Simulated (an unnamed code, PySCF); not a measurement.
B(H)(Me)2(PH3) (C₂H₁₀BP), SMILES CBC.P (of its parts, which are bonded in the computed structure), neutral, multiplicity 1. Atoms are numbered in the order given.

```xyz
14

B      0.3573     0.6035     0.1908
H      1.5641     0.7105    -0.0287
C     -0.0184     0.4934     1.7620
H      0.1696     1.4785     2.2259
H      0.5842    -0.2367     2.3302
H     -1.0840     0.2638     1.9446
C     -0.5635     1.5949    -0.6989
H     -0.3984     2.6263    -0.3384
H     -1.6466     1.4006    -0.5952
H     -0.3256     1.6017    -1.7770
P      0.1243    -1.2431    -0.5843
H      0.4590    -1.4215    -1.9501
H     -1.1545    -1.8626    -0.5784
H      0.8887    -2.2899    -0.0104
```
Charge 0, spin multiplicity 1.

The structure is a stationary point at B3LYP-D3(BJ)/def2-SVP. The structure was generated by enumeration; whether it is a known compound was not checked.

Two levels are set side by side: PBE-D3(BJ)/def2-SVP (unnamed code) and B3LYP-D3(BJ)/def2-SVP (unnamed code). Each level has its own optimised geometry; the coordinates shown are those of the second. Frequencies come from the Hessian of PySCF at each geometry. Differences are taken from unrounded values.

```tsv
quantity	B3LYP-D3(BJ)	PBE-D3(BJ)	PBE-D3(BJ) minus B3LYP-D3(BJ)
mean bond length (Å)	1.336	1.341	0.005
bond B1–C3 (Å)	1.619	1.624	0.004
bond B1–C7 (Å)	1.619	1.624	0.004
bond B1–P11 (Å)	2.016	1.982	-0.035
bond B1–H2 (Å)	1.231	1.243	0.012
bond C3–H4 (Å)	1.105	1.112	0.007
bond C3–H5 (Å)	1.104	1.111	0.007
bond C3–H6 (Å)	1.105	1.112	0.007
bond C7–H8 (Å)	1.105	1.112	0.007
bond C7–H9 (Å)	1.105	1.112	0.007
bond C7–H10 (Å)	1.104	1.111	0.007
bond P11–H12 (Å)	1.417	1.430	0.012
bond P11–H13 (Å)	1.421	1.434	0.013
bond P11–H14 (Å)	1.417	1.430	0.012
highest harmonic wavenumber (cm⁻¹)	3076	3033	-43
mean harmonic wavenumber (cm⁻¹)	1381	1347	-34
zero-point energy (kcal/mol)	71.07	69.33	-1.73
```

Exact exchange shortens and stiffens bonds; PBE has none. Differences between two approximate levels are no errors against the true value.
